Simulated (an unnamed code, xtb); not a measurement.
One start, two levels: C2H9FSi2 (intended: SMILES C[C@H](F)[SiH2][SiH3]), every atom displaced at random, sigma 0.10 A.

```xyz
14

C     -0.9878     0.9976    -0.7014
C      0.2334     1.3693    -0.0328
F      0.7450     2.2436    -0.7714
Si     1.2059    -0.2134    -0.1908
Si     0.2506    -1.8241     0.9756
H     -1.8531     0.3896    -0.5439
H     -1.6164     1.8064    -0.9138
H     -1.3245     0.6890    -1.7950
H     -0.1413     1.6070     0.8529
H      1.4416    -0.6873    -1.5613
H      2.5881    -0.0013     0.4886
H     -0.1824    -1.2946     2.3802
H      0.7399    -2.9495     1.1721
H     -1.0990    -2.1323     0.6410
```
Charge 0, spin multiplicity 1.

With GFN2-xTB in xtb 6.7.1 the first stationary point (minimum) lies 101.9 kcal/mol below the start; the intended bonds are there; point group C1.

**Question.** What does PBE-D3(BJ)/def2-TZVP, restricted in the unnamed code give from the same start?

**Answer.** The same connectivity: the first stationary point (minimum) lies 101.0 kcal/mol below the start; the intended bonds are there; point group C1.
Bond lengths (Å): C1–C2 1.517, C1–H6 1.101, C1–H7 1.100, C1–H8 1.099, C2–F3 1.424, C2–Si4 1.919, C2–H9 1.105, Si4–Si5 2.349, Si4–H10 1.498, Si4–H11 1.496, Si5–H12 1.498, Si5–H13 1.496, Si5–H14 1.498; angles (°): C2–C1–H6 110.2, C2–C1–H7 110.5, C2–C1–H8 111.3, H6–C1–H7 108.2, H6–C1–H8 108.2, H7–C1–H8 108.5, C1–C2–F3 108.8, C1–C2–Si4 114.6, C1–C2–H9 110.2, F3–C2–Si4 107.4, F3–C2–H9 106.1, Si4–C2–H9 109.4, C2–Si4–Si5 110.3, C2–Si4–H10 108.4 (the first ones only). PBE-D3(BJ): Another start of this set ends 62.6 kcal/mol lower at this level (C[Si@H](F)C[SiH3]; C1). Bonds are judged by distance (1.2 times the sum of covalent radii, 1.32 for bridging hydrogen, 1.5 where pieces are held stiffly; atoms across a flat four-ring of two O, N, S or halogen bridges, and doubly bridged s-block atoms, are not joined).
